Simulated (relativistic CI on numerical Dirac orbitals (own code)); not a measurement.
# Radial parameters of Fm XCII

These numbers are calculated, not measured: Dirac-Coulomb-Breit CI, KLI orbitals optimised for each configuration, model QED, unscaled Slater integrals (own radial code, finite nucleus).

Slater integrals F^k, G^k are unscaled and averaged over j, outside the closed core 1s2; ζ comes from projecting the Hamiltonian with its Breit term on Σ l·s of the shell.

- 2s2.2p5: ζ(2p) = 3.2103e+07 cm⁻¹; <r>(2p) = 0.046, <r^2>(2p) = 0.002635 (bohr units).
- 2s2.2p4.3s: F^2(2p,2p) = 1.979e+06, ζ(2p) = 3.2374e+07, G^1(2p,3s) = 231610 cm⁻¹; <r>(2p) = 0.04582, <r^2>(2p) = 0.002614, <r>(3s) = 0.1187, <r^2>(3s) = 0.01626 (bohr units).
- 2s2.2p4.3p: F^2(2p,2p) = 1.9783e+06, ζ(2p) = 3.2377e+07, F^2(2p,3p) = 584050, G^0(2p,3p) = 253470, G^2(2p,3p) = 260740, ζ(3p) = 9.2133e+06 cm⁻¹; <r>(2p) = 0.04584, <r^2>(2p) = 0.002616, <r>(3p) = 0.1202, <r^2>(3p) = 0.01692 (bohr units).

Averages of the first 10 configurations, taken without configuration mixing, which lowers the lowest level and can move excited configurations by several eV; other configurations of the list can lie among them:

```tsv
Configuration	Parity	States	Average energy above the lowest level (eV)
2s2.2p5	odd	6	1991.7
2s.2p6	even	2	6762.6
2s2.2p4.3s	even	30	19262.3
2s2.2p4.3p	odd	90	20632.1
2s2.2p4.3d	even	150	21630.8
2p6.3s	even	2	28821.1
2p6.3p	odd	6	30169.0
2p6.3d	even	10	31169.4
2s.2p5.3s	odd	24	23994.4
2s.2p5.3p	even	72	25353.3
```

The calculation behind this took 0.48 s (wall time) on one thread (processor not recorded).
